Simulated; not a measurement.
Numerical settings for the berkelium ion Bk2+, [Rn] 5f9. Calculated with a radial shooting solver on a logarithmic mesh with Libxc functionals: Dirac Kohn-Sham, PBE, spin-unpolarised, spherical densities, finite nucleus; open shells fill j = l - 1/2 first; Fermi nuclear charge, rms radius 5.82 fm (estimated from 0.836 A^(1/3) + 0.57 fm). The defaults (mesh step 0.008 in ln r, mesh end at 40 bohr or more with all orbitals vanishing there, Anderson mixing 0.5 over 9 steps, residual threshold near 1e-9 with the energy settled to 1e-9 hartree or 1e-11 of itself, here a cap of 71 iterations) give E = -32198.510 hartree and 5f7/2 at -16.571 eV in 15 iterations. Run on one thread of a shared host, so times are rough (Arm Neoverse N1): 0.25 s of CPU time, 0.25 s wall, 15 iterations on 2299 mesh points. Changes against that run (0 stands for a change within the tolerance of the run):

setting                    iterations         converged  E (mhartree)  e(5f7/2) (meV)  CPU (s)
mesh step in ln r 0.02             15               yes      +0.00308               0     0.12
mesh step in ln r 0.005            15               yes             0               0     0.39
mesh step in ln r 0.012            15               yes             0               0     0.18
mesh end (bohr) 3                  15               yes          +916       +8.82e+03     0.22
mesh end (bohr) 2                  13  level above zero     +1.24e+04       +4.92e+04     0.16
residual threshold 0.001            9               yes       +0.0175           -52.7     0.19
residual threshold 1e-13           30               yes             0               0     0.37
mixing 1.5                         16               yes             0               0     0.27
linear mixing, mixing 1            71                no     +5.76e+05       -1.39e+06      3.4
linear mixing, mixing 0.5          30               yes             0               0      0.4
mixing history 3                   20               yes             0               0     0.29
iteration cap 2                     2                no     +4.79e+03       -2.52e+04     0.05

Settled on a wrong energy, with an occupied level pushed above zero by the early mesh end: mesh end (bohr) 2 (+12.4 hartree). Apart from these: settings that end as converged yet miss the energy by more than 1 mhartree: mesh end (bohr) 3 (+0.916 hartree). A mesh that ends early acts as a hard wall.
